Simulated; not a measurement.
In4+, configuration [Kr] 4d8 5s1 (not the ground configuration). Calculated with a radial shooting solver on a logarithmic mesh with Libxc functionals: Dirac Kohn-Sham, BP86, spin-unpolarised, spherical densities, finite nucleus; open shells are shared between the two j in proportion to 2j + 1; Fermi nuclear charge, rms radius 4.6156 fm.

Unscreened Slater integrals over Kohn-Sham orbitals (cm^-1). Large and small components are both included.

| integral | value |
|---|---|
| F0(5s1/2,5s1/2) | 97221 |
| F0(5s1/2,4d5/2) | 116730 |
| G2(5s1/2,4d5/2) | 17477 |
| F0(5s1/2,4d3/2) | 116940 |
| G2(5s1/2,4d3/2) | 17017 |
| F0(5s1/2,4p3/2) | 119890 |
| G1(5s1/2,4p3/2) | 9530.6 |
| F0(4d5/2,4d5/2) | 181800 |
| F2(4d5/2,4d5/2) | 92081 |
| F4(4d5/2,4d5/2) | 60908 |
| F0(4d5/2,4d3/2) | 182740 |
| F2(4d5/2,4d3/2) | 92529 |
| G2(4d5/2,4d3/2) | 92464 |
| G4(4d5/2,4d3/2) | 61166 |
| F0(4d5/2,4p3/2) | 196660 |
| F2(4d5/2,4p3/2) | 99516 |
| G1(4d5/2,4p3/2) | 126390 |
| G3(4d5/2,4p3/2) | 78028 |
| F0(4d3/2,4d3/2) | 183690 |
| F2(4d3/2,4d3/2) | 93000 |
| F0(4d3/2,4p3/2) | 197850 |
| F2(4d3/2,4p3/2) | 100330 |
| G1(4d3/2,4p3/2) | 127560 |
| G3(4d3/2,4p3/2) | 78796 |
| F0(4p3/2,4p3/2) | 215870 |
| F2(4p3/2,4p3/2) | 113430 |

Cost: the calculation behind this needed 0.12 s of wall time on one thread (processor not recorded).
